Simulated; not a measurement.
`O[Si](O)(O)O[SiH2]F` + `C[O][Al]([F])[Cl]` → `O[Si](O)(O)[O][Al]([F])[Cl]` + `CO[SiH2]F`  (redistribution)

Computed with an electronic-structure code on PBE0-D4/def2-TZVP structures; ΔE is electronic, products minus reactants. CCSD(T)/CBS adds triple-zeta CCSD(T) − MP2 to the extrapolated MP2 energy (def2 sets, frozen cores). DFT in def2-TZVPP. B3LYP here is the variant with VWN-RPA as its local correlation; programs differ in this. HSE06 is defined as in plane-wave codes. One conformer a species, not always the lowest.

```tsv
level	ΔE (kJ/mol)	difference from CCSD(T)/CBS
LDA (SPW92)	-9.7	0.9
PBE-D4	-9.6	1.0
revPBE-D4	-9.9	0.7
BLYP-D4	-8.8	1.8
B97M-V	-10.2	0.4
PBE0-D4	-9.7	0.9
B3LYP-D4	-8.8	1.8
r2SCANh-D4	-9.8	0.8
r2SCAN0-D4	-9.7	0.9
HSE06-D4	-9.6	1.0
BHLYP-D4	-8.9	1.7
CAM-B3LYP-D4	-9.3	1.3
ωB97X-V	-10.0	0.6
ωB97M-V	-10.1	0.5
B2PLYP	-9.7	0.9
PBE-QIDH	-10.2	0.4
revPBE	-9.7	0.9
BLYP	-9.1	1.5
r2SCAN	-9.7	0.9
PBE0	-9.8	0.8
B3LYP	-9.1	1.5
r2SCANh	-9.7	0.9
r2SCAN0	-9.7	0.9
CAM-B3LYP	-9.4	1.2
LC-ωPBE	-9.9	0.7
RPA@PBE/def2-TZVPP	-10.4	0.2
HF/def2-SVP	-10.3	0.3
MP2/def2-SVP	-11.7	-1.1
CCSD/def2-SVP	-11.6	-1.0
CCSD(T)/def2-SVP	-11.9	-1.3
MP2/def2-TZVPP	-10.6	0.0
SCS-MP2/def2-TZVPP	-10.2	0.4
CCSD/def2-TZVPP	-10.4	0.2
CCSD(T)/def2-TZVPP	-10.8	-0.2
HF/def2-QZVPP	-8.9	1.7
MP2/def2-QZVPP	-10.4	0.2
SCS-MP2/def2-QZVPP	-10.0	0.6
HF/CBS(def2)	-8.9	1.7
MP2/CBS(def2)	-10.3	0.3
CCSD/CBS(def2)	-10.2	0.4
CCSD(T)/CBS	-10.6	0
```

Largest T1 diagnostic among the species: 0.012.

Leaving LDA and LC-ωPBE aside and taking each functional with its dispersion term where it has one, the values spread over 1.4 kJ/mol, from PBE-QIDH to BLYP-D4.

CCSD(T)/CBS has its own doubt, a few kJ/mol and more with outer-core shells, so smaller differences from it don't rank the levels.

Wall times of runs on species here (8 to 12 atoms): HSE06-D4/def2-TZVPP single point, 4.7 s on 2 threads; BHLYP-D4/def2-TZVPP single point (4 runs), 3.4 to 16 s each on 2 threads, plus one NVIDIA H100 GPU for one of the runs; r2SCAN0-D4/def2-TZVPP single point (4 runs), 6 to 36 s each on 2 threads, plus one NVIDIA H100 GPU for one of the runs; PBE0-D4/def2-TZVP vibrational analysis (3 runs), 2.1 to 2.8 min each on 2 threads, plus one NVIDIA H100 GPU for one of the runs. The processor wasn't recorded. Some GPUs were shared with other jobs. The program was a development build.
